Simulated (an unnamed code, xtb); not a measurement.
C2H6GeS: 3 structures ranked

3 gas-phase structures of C2H6GeS, from a drawn sample of its isomers (lower ones may exist). Each was relaxed with GFN2-xTB:

A. `C=[C](S)[GeH3]`, a singlet
B. `S/C=[CH]\[GeH3]`, a singlet
C. `S/C=[CH]/[GeH3]`, a singlet

Make a reasoned guess at their ranking by r2SCAN-D4/def2-SVP single-point energy.

Calculated order at r2SCAN-D4/def2-SVP: C (0.0), B (3.8), A (3.9) kJ/mol. Less than 1 kcal/mol parts C and B; B and A, so the order within those pairs means little.

Energies above the lowest of each column, in kJ/mol; the last columns are at B3LYP/def2-SVP geometries:

```tsv
structure	GFN2-xTB	HF/STO-3G	r2SCAN-D4/def2-SVP	B3LYP/def2-SVP	CCSD(T)/def2-SVP + ΔMP2/def2-TZVPP
C	0.0	0.0	0.0	0.0	0.3
B	1.2	7.0	3.8	5.5	4.4
A	2.3	14.4	3.9	6.4	0.0
```

CCSD(T)/def2-SVP + ΔMP2/def2-TZVPP has A and C within 1 kcal/mol of each other at the bottom, and every level picks one of them. CCSD(T)/def2-SVP + ΔMP2/def2-TZVPP orders those it was run on as A (0.0), C (0.3), B (4.4) kJ/mol. Less than 1 kcal/mol parts A and C; C and B, so the order within those pairs means little. Flexible structures stand in one conformer each, not always the lowest. B keeps a small imaginary mode. ΔMP2 is the change of the MP2 energy from the smaller to the larger basis.

Programs: unnamed code, xtb 6.7.1.

Wall times with 10 atoms in the input: unnamed code (18 runs), 0.16 to 72 s each. They ran on 2 threads of Intel Xeon 6975P-C (Granite Rapids). The hosts were shared, so the times are rough. The unnamed code was a development build.
